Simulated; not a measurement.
Input:

Input:
```yaml
crystal:
  periodic: [false, false, false]
  atoms:
    - {symbol: Zn, position_ang: [0.00000000, 0.00000000, 0.00000000]}
    - {symbol: I, position_ang: [-0.00000000, -0.00000000, -2.43400609]}
    - {symbol: I, position_ang: [0.00000000, 0.00000000, 2.43400609]}
basis:
  gaussian:
    orbitals: def2-SVPD
magnetization: {spin_polarized: false}
correlation: {method: ccsd_t, electrons: outside_noble_gas}
output: {forces: true}
```

### Question
Which total energy does the run end on?

### Answer
-2371.51407 Eh (CCSD(T)/def2-SVPD). The basis has 104 functions. The run takes about 30 core-seconds (a rough figure).
